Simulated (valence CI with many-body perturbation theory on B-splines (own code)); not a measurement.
The 71-electron sequence from Lu to Lv45+

Computed by relativistic CI+MBPT: three valence electrons over a frozen Dirac-Fock core [Xe] 4f14, a basis of 9 s, 9 p, 10 d, 8 f, 5 g, 3 h, 1 i functions for each j, with the one-electron correlation potential Σ1, the two-electron term Σ2, the three-electron term Σ3, Breit, model QED; selected CI, second order for the rest (own B-spline code, finite nucleus). Basis and details of the method differ along the sequence, and some ions are missing.

Excitation energies in eV above the lowest level of each ion. Labels name the leading LS component, so a column can jump where levels mix; a blank means that no level of the computed list carries the label, and where several do, the lowest of them is shown. The ionisation energies from NIST are mostly theoretical or semi-empirical. By estimate, terms of the open shell hold to 2 to 4 % up to charges of about 25 and to about 1 % beyond; near the neutral end and where shells cross, configurations can be misplaced by 0.1 to 0.6 eV.

| Ion | Lowest level | IE (eV) | IE, NIST (eV) | 5d³ ⁴F_3/2 | 5d³ ⁴P_3/2 | 5d³ ⁴F_7/2 | 5d³ ⁴F_9/2 | 5d³ ⁴P_5/2 | 5d³ ²P_1/2 | 5d³ ²D_3/2 |
| --- | --- | --- | --- | --- | --- | --- | --- | --- | --- | --- |
| Lu | 5d6s² ²D_3/2 | 5.4885 | 5.42587 |  |  |  |  |  |  |  |
| W3+ | 5d³ ⁴F_3/2 | 37.938 | 38.2 ± 0.4 | 0 | 1.329 | 0.8273 | 1.147 | 2.181 | 2.339 | 5.592 |
| Ir6+ | 5d³ ⁴F_3/2 | 89.481 | 89 ± 2 | 0 | 2.112 | 1.744 | 2.173 | 3.661 | 4.320 | 4.140 |
| Hg9+ | 5d³ ⁴F_3/2 | 154.03 | 153 ± 2.2 | 0 | 3.015 | 2.920 |  | 5.413 | 6.562 | 6.272 |
| Bi12+ | 5d³ ⁴F_3/2 | 230.48 | 229 ± 3 | 0 | 4.196 | 4.372 | 8.131 | 7.470 | 9.323 | 8.947 |
| Fr16+ | 5d³ ⁴F_3/2 | 350.08 | 349 ± 3 | 0 | 6.300 | 6.797 | 12.65 | 10.67 | 14.00 | 18.94 |
| Th19+ | 5d³ ⁴F_3/2 | 452.7 | 451 ± 4 | 0 | 8.328 | 16.06 | 16.91 | 13.44 | 18.37 | 24.09 |
| Bk26+ | 5d³ ⁴F_3/2 | 734.41 | 733 ± 4 | 0 | 14.81 | 29.10 | 30.29 | 32.29 | 31.98 | 39.20 |
| Fm29+ | 5d³ ⁴F_3/2 | 873.14 | 871 ± 4 | 0 | 18.46 | 36.40 | 37.73 | 39.76 | 39.51 | 47.31 |
| Lr32+ | 5d³ ⁴F_3/2 | 1022.6 | 1020 ± 4 | 0 | 22.69 | 44.89 | 46.34 | 48.42 | 48.22 | 56.57 |
| Sg35+ | 5d³ ⁴F_3/2 | 1182.9 | 1181 ± 5 | 0 | 27.57 | 54.66 | 56.24 | 58.37 | 58.21 | 67.10 |
| Mt38+ | 5d³ ²D_3/2 | 1354 | 1352 ± 4 |  | 33.16 | 65.84 | 67.54 | 69.73 | 69.61 | 0 |
| Cn41+ | 5d³ ²D_3/2 | 1536 |  |  | 39.51 | 78.55 | 80.37 | 82.62 | 82.54 | 0 |
| Lv45+ | 5d³ ²D_3/2 | 1795.6 |  |  | 49.29 | 98.11 | 100.1 | 102.4 | 102.4 | 0 |

Task: Does the computed ground configuration or its J change in this range?

Result: Yes, from 5d6s² ²D_3/2 in Lu to 5d³ ⁴F_3/2 in W3+.

Shares of the ionisation energy in eV, for some of the ions:

| Ion | Σ1 | Σ2 | Σ3 | Breit | QED |
| --- | --- | --- | --- | --- | --- |
| Lu | 0.539 | -0.0228 | -0.00323 | 0.00804 | 0.0121 |
| Ir6+ | 1.61 | 0.823 | -0.00111 | -0.0179 | 0.0136 |
| Bi12+ | 1.93 | 0.977 | 0.00434 | -0.101 | 0.0282 |
| Th19+ | 2.18 | 1.08 | 0.00564 | -0.266 | 0.0488 |
| Fm29+ | 2.45 | 1.21 | -0.00117 | -0.649 | 0.0843 |
| Sg35+ | 2.60 | 1.30 | -0.00735 | -0.976 | 0.107 |
| Cn41+ | 2.73 | 1.40 | -0.0141 | -1.38 | 0.128 |

Time and hardware: 14 timed runs behind this took 78 s to 4.4 min of wall time each (median 87 s), on one thread of various AMD EPYC, Arm Neoverse and Intel Xeon processors. The hosts were shared with other jobs, which can slow a run.
